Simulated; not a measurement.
## Molecular dynamics of AlFH₃NSSi

Input:

```yaml
crystal:
  periodic: [false, false, false]
  atoms:
    - { symbol: "N", position_ang: [0.450613, 1.53912, 0.521338] }
    - { symbol: Si, position_ang: [0.505013, -0.080712, 0.010041] }
    - { symbol: F, position_ang: [2.068987, -0.38969, -0.064289] }
    - { symbol: Al, position_ang: [-1.108105, -1.748396, -0.012623] }
    - { symbol: S, position_ang: [-0.497957, -0.670199, -1.823825] }
    - { symbol: H, position_ang: [1.216104, 2.153684, 0.33636] }
    - { symbol: H, position_ang: [-0.408049, 2.027501, 0.655904] }
    - { symbol: H, position_ang: [-2.134407, -2.888407, 0.321194] }
basis:
  gaussian: { orbitals: "6-31G*" }
hamiltonian:
  xc: hf
md:
  timestep: 0.5
  n_steps: 150
  ensemble: nvt_langevin
  temperature: 300.0
  initial_velocities: maxwell_boltzmann
  seed: 526421
  friction: 0.05
  masses: [{ species: H, mass: 2.014 }]
```

Command:

```bash
$ dft run input.yaml --threads 1 --pin off --max-ram 2048MiB --backend cpu --events-out ev --progress --plain --runs-dir out
```

It starts from a relaxed structure.

Output, in part (one step line in 2, the closing report, with atoms numbered from 0):

```
md step     0: t =     0.00 fs  T =   262.5 K  F+E_penalty+E_count = -29499.62231188 eV  E_kin = 0.271446 eV  (39 SCF iters)
md step     2: t =     1.00 fs  T =   228.2 K  F+E_penalty+E_count = -29499.60283158 eV  E_kin = 0.235934 eV  (28 SCF iters)
md step     4: t =     2.00 fs  T =   192.3 K  F+E_penalty+E_count = -29499.56292650 eV  E_kin = 0.198896 eV  (29 SCF iters)
md step     6: t =     3.00 fs  T =   208.0 K  F+E_penalty+E_count = -29499.54097519 eV  E_kin = 0.215115 eV  (28 SCF iters)
md step     8: t =     4.00 fs  T =   170.3 K  F+E_penalty+E_count = -29499.54720613 eV  E_kin = 0.176133 eV  (28 SCF iters)
md step    10: t =     5.00 fs  T =   196.5 K  F+E_penalty+E_count = -29499.57524183 eV  E_kin = 0.203219 eV  (29 SCF iters)
md step    12: t =     6.00 fs  T =   254.3 K  F+E_penalty+E_count = -29499.59714667 eV  E_kin = 0.263010 eV  (28 SCF iters)
md step    14: t =     7.00 fs  T =   257.6 K  F+E_penalty+E_count = -29499.58349745 eV  E_kin = 0.266329 eV  (36 SCF iters)
md step    16: t =     8.00 fs  T =   241.1 K  F+E_penalty+E_count = -29499.52941776 eV  E_kin = 0.249368 eV  (35 SCF iters)
md step    18: t =     9.00 fs  T =   192.0 K  F+E_penalty+E_count = -29499.47896756 eV  E_kin = 0.198550 eV  (28 SCF iters)
md step    20: t =    10.00 fs  T =   216.2 K  F+E_penalty+E_count = -29499.47654036 eV  E_kin = 0.223548 eV  (29 SCF iters)
md step    22: t =    11.00 fs  T =   249.5 K  F+E_penalty+E_count = -29499.52174174 eV  E_kin = 0.257983 eV  (28 SCF iters)
md step    24: t =    12.00 fs  T =   283.2 K  F+E_penalty+E_count = -29499.56519491 eV  E_kin = 0.292860 eV  (36 SCF iters)
md step    26: t =    13.00 fs  T =   233.5 K  F+E_penalty+E_count = -29499.56145710 eV  E_kin = 0.241494 eV  (28 SCF iters)
md step    28: t =    14.00 fs  T =   208.8 K  F+E_penalty+E_count = -29499.53480181 eV  E_kin = 0.215920 eV  (29 SCF iters)
md step    30: t =    15.00 fs  T =   175.2 K  F+E_penalty+E_count = -29499.50724936 eV  E_kin = 0.181219 eV  (29 SCF iters)
md step    32: t =    16.00 fs  T =   173.3 K  F+E_penalty+E_count = -29499.49083018 eV  E_kin = 0.179226 eV  (28 SCF iters)
md step    34: t =    17.00 fs  T =   152.3 K  F+E_penalty+E_count = -29499.49395749 eV  E_kin = 0.157495 eV  (29 SCF iters)
md step    36: t =    18.00 fs  T =   210.4 K  F+E_penalty+E_count = -29499.51458170 eV  E_kin = 0.217533 eV  (28 SCF iters)
md step    38: t =    19.00 fs  T =   229.8 K  F+E_penalty+E_count = -29499.53551296 eV  E_kin = 0.237612 eV  (28 SCF iters)
md step    40: t =    20.00 fs  T =   246.3 K  F+E_penalty+E_count = -29499.53690496 eV  E_kin = 0.254676 eV  (30 SCF iters)
md step    42: t =    21.00 fs  T =   222.9 K  F+E_penalty+E_count = -29499.51526276 eV  E_kin = 0.230499 eV  (28 SCF iters)
md step    44: t =    22.00 fs  T =   168.8 K  F+E_penalty+E_count = -29499.48822048 eV  E_kin = 0.174514 eV  (29 SCF iters)
md step    46: t =    23.00 fs  T =   152.9 K  F+E_penalty+E_count = -29499.48542358 eV  E_kin = 0.158106 eV  (28 SCF iters)
md step    48: t =    24.00 fs  T =   232.0 K  F+E_penalty+E_count = -29499.50970969 eV  E_kin = 0.239916 eV  (27 SCF iters)
md step    50: t =    25.00 fs  T =   277.8 K  F+E_penalty+E_count = -29499.51918048 eV  E_kin = 0.287243 eV  (27 SCF iters)
md step    52: t =    26.00 fs  T =   251.6 K  F+E_penalty+E_count = -29499.50346297 eV  E_kin = 0.260175 eV  (28 SCF iters)
md step    54: t =    27.00 fs  T =   182.2 K  F+E_penalty+E_count = -29499.48055217 eV  E_kin = 0.188459 eV  (28 SCF iters)
md step    56: t =    28.00 fs  T =   155.5 K  F+E_penalty+E_count = -29499.46784914 eV  E_kin = 0.160823 eV  (28 SCF iters)
md step    58: t =    29.00 fs  T =   163.3 K  F+E_penalty+E_count = -29499.47487179 eV  E_kin = 0.168850 eV  (28 SCF iters)
md step    60: t =    30.00 fs  T =   192.0 K  F+E_penalty+E_count = -29499.50474359 eV  E_kin = 0.198551 eV  (29 SCF iters)
md step    62: t =    31.00 fs  T =   181.9 K  F+E_penalty+E_count = -29499.52615075 eV  E_kin = 0.188089 eV  (27 SCF iters)
md step    64: t =    32.00 fs  T =   242.8 K  F+E_penalty+E_count = -29499.53193705 eV  E_kin = 0.251094 eV  (30 SCF iters)
md step    66: t =    33.00 fs  T =   170.9 K  F+E_penalty+E_count = -29499.51616408 eV  E_kin = 0.176705 eV  (27 SCF iters)
md step    68: t =    34.00 fs  T =   186.3 K  F+E_penalty+E_count = -29499.49640400 eV  E_kin = 0.192646 eV  (28 SCF iters)
md step    70: t =    35.00 fs  T =   216.6 K  F+E_penalty+E_count = -29499.49205707 eV  E_kin = 0.223999 eV  (28 SCF iters)
md step    72: t =    36.00 fs  T =   295.5 K  F+E_penalty+E_count = -29499.50638276 eV  E_kin = 0.305614 eV  (27 SCF iters)
md step    74: t =    37.00 fs  T =   288.1 K  F+E_penalty+E_count = -29499.52217750 eV  E_kin = 0.297876 eV  (27 SCF iters)
md step    76: t =    38.00 fs  T =   254.4 K  F+E_penalty+E_count = -29499.51370311 eV  E_kin = 0.263119 eV  (28 SCF iters)
md step    78: t =    39.00 fs  T =   188.7 K  F+E_penalty+E_count = -29499.49067958 eV  E_kin = 0.195113 eV  (27 SCF iters)
md step    80: t =    40.00 fs  T =   182.4 K  F+E_penalty+E_count = -29499.47951981 eV  E_kin = 0.188579 eV  (28 SCF iters)
md step    82: t =    41.00 fs  T =   204.4 K  F+E_penalty+E_count = -29499.47695767 eV  E_kin = 0.211386 eV  (28 SCF iters)
md step    84: t =    42.00 fs  T =   179.8 K  F+E_penalty+E_count = -29499.48710451 eV  E_kin = 0.185885 eV  (29 SCF iters)
md step    86: t =    43.00 fs  T =   196.4 K  F+E_penalty+E_count = -29499.50910175 eV  E_kin = 0.203066 eV  (28 SCF iters)
md step    88: t =    44.00 fs  T =   222.9 K  F+E_penalty+E_count = -29499.52162145 eV  E_kin = 0.230491 eV  (27 SCF iters)
md step    90: t =    45.00 fs  T =   207.6 K  F+E_penalty+E_count = -29499.50161082 eV  E_kin = 0.214645 eV  (28 SCF iters)
md step    92: t =    46.00 fs  T =   191.3 K  F+E_penalty+E_count = -29499.46606879 eV  E_kin = 0.197796 eV  (28 SCF iters)
md step    94: t =    47.00 fs  T =   201.7 K  F+E_penalty+E_count = -29499.43824209 eV  E_kin = 0.208582 eV  (28 SCF iters)
md step    96: t =    48.00 fs  T =   209.1 K  F+E_penalty+E_count = -29499.44693615 eV  E_kin = 0.216201 eV  (28 SCF iters)
md step    98: t =    49.00 fs  T =   261.0 K  F+E_penalty+E_count = -29499.47480394 eV  E_kin = 0.269899 eV  (29 SCF iters)
md step   100: t =    50.00 fs  T =   272.8 K  F+E_penalty+E_count = -29499.48259549 eV  E_kin = 0.282080 eV  (29 SCF iters)
md step   102: t =    51.00 fs  T =   261.5 K  F+E_penalty+E_count = -29499.44675768 eV  E_kin = 0.270372 eV  (28 SCF iters)
md step   104: t =    52.00 fs  T =   202.6 K  F+E_penalty+E_count = -29499.38083327 eV  E_kin = 0.209502 eV  (28 SCF iters)
md step   106: t =    53.00 fs  T =    92.0 K  F+E_penalty+E_count = -29499.34367520 eV  E_kin = 0.095090 eV  (27 SCF iters)
md step   108: t =    54.00 fs  T =   126.7 K  F+E_penalty+E_count = -29499.36371349 eV  E_kin = 0.131027 eV  (28 SCF iters)
md step   110: t =    55.00 fs  T =   216.2 K  F+E_penalty+E_count = -29499.40612524 eV  E_kin = 0.223552 eV  (37 SCF iters)
md step   112: t =    56.00 fs  T =   230.1 K  F+E_penalty+E_count = -29499.44969319 eV  E_kin = 0.237897 eV  (27 SCF iters)
md step   114: t =    57.00 fs  T =   249.0 K  F+E_penalty+E_count = -29499.46909621 eV  E_kin = 0.257484 eV  (36 SCF iters)
md step   116: t =    58.00 fs  T =   268.5 K  F+E_penalty+E_count = -29499.45671784 eV  E_kin = 0.277644 eV  (36 SCF iters)
md step   118: t =    59.00 fs  T =   234.9 K  F+E_penalty+E_count = -29499.41936540 eV  E_kin = 0.242890 eV  (36 SCF iters)
md step   120: t =    60.00 fs  T =   251.9 K  F+E_penalty+E_count = -29499.38877485 eV  E_kin = 0.260498 eV  (28 SCF iters)
md step   122: t =    61.00 fs  T =   204.8 K  F+E_penalty+E_count = -29499.40428602 eV  E_kin = 0.211732 eV  (28 SCF iters)
md step   124: t =    62.00 fs  T =   278.8 K  F+E_penalty+E_count = -29499.47907059 eV  E_kin = 0.288331 eV  (35 SCF iters)
md step   126: t =    63.00 fs  T =   338.9 K  F+E_penalty+E_count = -29499.52709160 eV  E_kin = 0.350416 eV  (35 SCF iters)
md step   128: t =    64.00 fs  T =   337.1 K  F+E_penalty+E_count = -29499.49778586 eV  E_kin = 0.348637 eV  (35 SCF iters)
md step   130: t =    65.00 fs  T =   217.3 K  F+E_penalty+E_count = -29499.44331464 eV  E_kin = 0.224718 eV  (29 SCF iters)
md step   132: t =    66.00 fs  T =   216.4 K  F+E_penalty+E_count = -29499.42211694 eV  E_kin = 0.223772 eV  (29 SCF iters)
md step   134: t =    67.00 fs  T =   251.5 K  F+E_penalty+E_count = -29499.45367709 eV  E_kin = 0.260083 eV  (39 SCF iters)
md step   136: t =    68.00 fs  T =   378.3 K  F+E_penalty+E_count = -29499.50239645 eV  E_kin = 0.391195 eV  (36 SCF iters)
md step   138: t =    69.00 fs  T =   336.0 K  F+E_penalty+E_count = -29499.53926931 eV  E_kin = 0.347463 eV  (35 SCF iters)
md step   140: t =    70.00 fs  T =   312.7 K  F+E_penalty+E_count = -29499.54194213 eV  E_kin = 0.323313 eV  (35 SCF iters)
md step   142: t =    71.00 fs  T =   299.1 K  F+E_penalty+E_count = -29499.49829058 eV  E_kin = 0.309256 eV  (36 SCF iters)
md step   144: t =    72.00 fs  T =   233.9 K  F+E_penalty+E_count = -29499.42325143 eV  E_kin = 0.241827 eV  (30 SCF iters)
md step   146: t =    73.00 fs  T =   185.6 K  F+E_penalty+E_count = -29499.37075816 eV  E_kin = 0.191931 eV  (29 SCF iters)
md step   148: t =    74.00 fs  T =   191.8 K  F+E_penalty+E_count = -29499.39896795 eV  E_kin = 0.198304 eV  (29 SCF iters)
md step   150: t =    75.00 fs  T =   262.1 K  F+E_penalty+E_count = -29499.47163780 eV  E_kin = 0.270991 eV  (38 SCF iters)
Total energy: -29499.47163780 eV, -1084.0855872291 hartree
Atom 0 at     0.500338     1.446795     0.558782 Å, force    -1.581271     0.554444     1.092134 eV/Å
Atom 1 at     0.452242    -0.140452     0.085270 Å, force     0.512801    -2.040530    -0.857878 eV/Å
Atom 2 at     2.006611    -0.590145    -0.073079 Å, force    -0.911114     0.446373     0.080374 eV/Å
Atom 3 at    -1.193666    -1.814267     0.013311 Å, force     0.466432     0.790170    -0.010166 eV/Å
Atom 4 at    -0.690309    -0.617586    -1.726679 Å, force     0.321501     0.134796    -0.059685 eV/Å
Atom 5 at     1.201678     2.050487     0.281771 Å, force     1.539806     1.008381    -0.524540 eV/Å
Atom 6 at    -0.336264     1.960662     0.763373 Å, force     0.131373    -0.265402     0.002461 eV/Å
Atom 7 at    -2.256516    -2.887453     0.199720 Å, force    -0.479528    -0.628231     0.277301 eV/Å
Dipole moment:    -0.314319     0.183763     0.569846 e Å
```

The run went to its last step. The mean temperature of the second half is 21 % below the set value. A run of 0.075 ps of so small a system gives no equilibrium averages.

The same pairs are bonded in the first frame and the last. Pairs count as bonded within 1.25 times the sum of covalent radii (0.12 Å more for H–H).

Last frame:

```xyz
8
Properties=species:S:1:pos:R:3
N 0.500 1.447 0.559
Si 0.452 -0.141 0.085
F 2.007 -0.590 -0.073
Al -1.194 -1.814 0.013
S -0.690 -0.618 -1.727
H 1.202 2.050 0.282
H -0.336 1.961 0.763
H -2.256 -2.888 0.200
```

The run took 7.2 min on 1 thread of AMD EPYC 7R43 64-Core Processor (Zen 3) (shared host), peak memory 0.19 GiB.
